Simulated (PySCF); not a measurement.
C4H5, charge -1, singlet, at a GFN2-xTB geometry.

Here is a job for PySCF.
```python
from pyscf import gto, scf, dft, solvent

mol = gto.Mole()
mol.atom = '''
    C    -0.01348128    1.18155902    0.44895058
    C     0.00640291   -1.09047136    0.32460397
    C     0.75400431    0.06221722   -0.26521490
    C    -0.75049844    0.04972316   -0.27751056
    H    -0.01520664    2.09591209   -0.26903994
    H    -0.00145211   -1.21255464    1.40980063
    H     0.01870869   -2.05397794   -0.20208349
    H     1.39180994   -0.01229614   -1.15053042
    H    -1.37242485   -0.03525157   -1.17312134
'''
mol.basis = '6-31g'
mol.charge = -1
mol.verbose = 4
mol.build()

mf = dft.RKS(mol)
mf.xc = 'm062x'
mf = mf.PCM()
mf.with_solvent.method = 'IEF-PCM'
mf.with_solvent.eps = 4.7113
mf.with_solvent.lebedev_order = 11
mf.kernel()
```

Q: Give the HOMO energy at the level M062X/6-31G, IEF-PCM(chloroform) (PySCF).

A: -2.57 eV

Q: What Mulliken (on the basis functions themselves) charges in atom order does M062X/6-31G, IEF-PCM(chloroform) give?

A: C1 -0.44, C2 -0.34, C3 -0.26, C4 -0.26, H5 -0.05, H6 0.07, H7 0.09, H8 0.10, H9 0.10
